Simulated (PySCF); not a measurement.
Stepwise substitution at one centre (In Cl-N(CH3)2). All species are isolated molecules in the gas phase. One relaxed conformer stands for each flexible species; it need not be the lowest. Strings in code marks are SMILES.

The four lowest singlet excitations (Tamm–Dancoff). These are TPSSh-D3(BJ)/def2-TZVP // PBE0-D3(BJ)/def2-SVP (PySCF) values and carry that method's errors. Excitations are Tamm–Dancoff values on a coarser integration grid. The basis has no diffuse functions, so Rydberg states are missing or too high.

| state | energy (eV) | wavelength (nm) | oscillator strength |
|---|---|---|---|
| S1 | 2.98 | 416 | 0.008 |
| S2 | 4.54 | 273 | 0.059 |
| S3 | 5.19 | 239 | 0.019 |
| S4 | 5.22 | 238 | 0.000 |

### Question
Identify which member gives these states.
A. `C[N](C)[In]([Cl])[N](C)C` (C–N–In–Cl torsion -4°, Cl–In–N–C torsion 4°)
B. `C[N](C)[In]([Cl])[Cl]` (C–N–In–Cl torsion 180°)
C. `[Cl][In]([Cl])[Cl]`
D. `C[N](C)[In]([N](C)C)[N](C)C`

### Answer
B, `C[N](C)[In]([Cl])[Cl]` (C–N–In–Cl torsion 180°)
